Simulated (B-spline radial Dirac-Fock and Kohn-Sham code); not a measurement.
Compton profile of Sg⁶⁰⁺

System: seaborgium as Sg⁶⁰⁺ in the configuration 1s2 2s2 2p6 3s2 3p6 3d10 4s2 4p6 4d10 (predicted ground configuration).

The computed values come from a radial atomic solver: the impulse approximation on Dirac-Fock densities. pz is in atomic units of momentum; subshell profiles are per electron, for a selection of subshells; open shells are spread over both j values by their weights.

| pz | J total | J 1s1/2 | J 3p1/2 | J 4d3/2 | J 4d5/2 |
| --- | --- | --- | --- | --- | --- |
| 0 | 1.520 | 0.00581 | 0.0267 | 0.0416 | 0.0427 |
| 0.8 | 1.515 | 0.00581 | 0.0267 | 0.0416 | 0.0427 |
| 1 | 1.512 | 0.00581 | 0.0267 | 0.0416 | 0.0427 |
| 1.2 | 1.509 | 0.00581 | 0.0267 | 0.0416 | 0.0427 |
| 1.4 | 1.505 | 0.00581 | 0.0267 | 0.0416 | 0.0427 |
| 1.6 | 1.500 | 0.00581 | 0.0267 | 0.0416 | 0.0427 |
| 1.8 | 1.495 | 0.00581 | 0.0267 | 0.0416 | 0.0427 |
| 2 | 1.489 | 0.00581 | 0.0267 | 0.0415 | 0.0427 |
| 2.5 | 1.472 | 0.00580 | 0.0267 | 0.0415 | 0.0427 |
| 3 | 1.450 | 0.00580 | 0.0267 | 0.0415 | 0.0426 |
| 4 | 1.392 | 0.00579 | 0.0266 | 0.0412 | 0.0423 |
| 5 | 1.317 | 0.00578 | 0.0264 | 0.0403 | 0.0413 |
| 7 | 1.123 | 0.00576 | 0.0255 | 0.0360 | 0.0364 |
| 10 | 0.8108 | 0.00571 | 0.0228 | 0.0232 | 0.0224 |
| 15 | 0.4773 | 0.00558 | 0.0152 | 0.00584 | 0.00528 |
| 20 | 0.3216 | 0.00541 | 0.00791 | 0.00247 | 0.00260 |
| 30 | 0.1565 | 0.00497 | 0.00158 | 0.00189 | 0.00185 |
| 40 | 0.08051 | 0.00445 | 0.000943 | 0.000775 | 0.000677 |
| 60 | 0.02747 | 0.00334 | 0.000725 | 9.52e-05 | 6.96e-05 |
| 100 | 0.007029 | 0.00167 | 0.000171 | 3.13e-06 | 1.66e-06 |

J(0) = 1.520. The 4d5/2 subshell gives the largest part, 17 %.

Mean momentum ⟨p⟩ by subshell (a.u.): 1s1/2 152, 2s1/2 53.6, 2p1/2 68.5, 2p3/2 49.0, 3s1/2 25.9, 3p1/2 30.6, 3p3/2 24.9, 3d3/2 29.8, 3d5/2 28.3, 4s1/2 15.1, 4p1/2 17.0, 4p3/2 14.9, 4d3/2 16.8, 4d5/2 16.2.
